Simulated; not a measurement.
Geometry optimisation, RHF/6-31G*.

Input:

```yaml
crystal:
  periodic: [false, false, false]
  atoms:
    - { symbol: Al, position_ang: [-0.038008, -0.414029, -0.411376] }
    - { symbol: C, position_ang: [0.129178, -0.27618, 2.755914] }
    - { symbol: H, position_ang: [-0.500701, -0.594983, 3.584786] }
    - { symbol: H, position_ang: [1.137969, -0.636701, 2.947262] }
    - { symbol: C, position_ang: [0.103771, 1.249581, 2.61249] }
    - { symbol: H, position_ang: [0.420502, 1.711575, 3.541234] }
    - { symbol: H, position_ang: [0.782108, 1.603705, 1.837497] }
    - { symbol: H, position_ang: [-0.893121, 1.616101, 2.383374] }
    - { symbol: Cl, position_ang: [1.96692, -0.008033, -0.789584] }
    - { symbol: Cl, position_ang: [-1.534758, 0.949335, -0.889829] }
    - { symbol: F, position_ang: [-0.48345, -1.936726, 0.077708] }
    - { symbol: H, position_ang: [-0.249709, -0.833344, 1.885724] }
basis:
  gaussian: { orbitals: "6-31G*" }
hamiltonian:
  xc: hf
relax:
  f_tol: 0.03
  max_steps: 50
```

Launched with:

```bash
$ dft run input.yaml --threads 2 --pin off --max-ram 3072MiB --backend cpu --events-out ev --progress --plain --runs-dir out
```

Q: Where does it end, and by what steps?

A: It converged. After 32 steps the energy has fallen by 0.173 eV; H12 moved furthest, 0.98 Å.

| step | energy less start (eV) | largest force component (eV/Å) | accepted |
| --- | --- | --- | --- |
| 0 | 0.0000 | 0.930 | yes |
| 2 | -0.0983 | 0.708 | yes |
| 4 | -0.1127 | 0.495 | no |
| 6 | -0.1388 | 0.316 | yes |
| 8 | -0.1446 | 0.203 | yes |
| 10 | -0.1472 | 0.091 | yes |
| 12 | -0.1491 | 0.068 | yes |
| 14 | -0.1504 | 0.182 | yes |
| 16 | -0.1520 | 0.117 | yes |
| 18 | -0.1547 | 0.073 | yes |
| 20 | -0.1571 | 0.071 | yes |
| 22 | -0.1386 | 0.513 | no |
| 24 | -0.1616 | 0.100 | yes |
| 26 | -0.1664 | 0.146 | yes |
| 28 | -0.1708 | 0.089 | yes |
| 30 | -0.1708 | 0.110 | no |
| 32 | -0.1728 | 0.023 | yes |

```xyz
12
Properties=species:S:1:pos:R:3
Al -0.124 -0.099 -0.829
C 0.202 -0.310 3.330
H -0.552 -0.300 4.111
H 1.174 -0.375 3.808
C 0.101 0.943 2.462
H 0.231 1.848 3.045
H 0.880 0.954 1.699
H -0.871 1.011 1.981
Cl 1.880 0.026 -1.360
Cl -1.487 1.348 -1.428
F -0.652 -1.407 -0.024
H 0.058 -1.208 2.739
```

Whether the end is a true minimum wasn't checked by a vibrational analysis.

Time of the run: 59 s on 2 threads of Arm Neoverse V2 (shared host), peak memory 0.27 GiB.
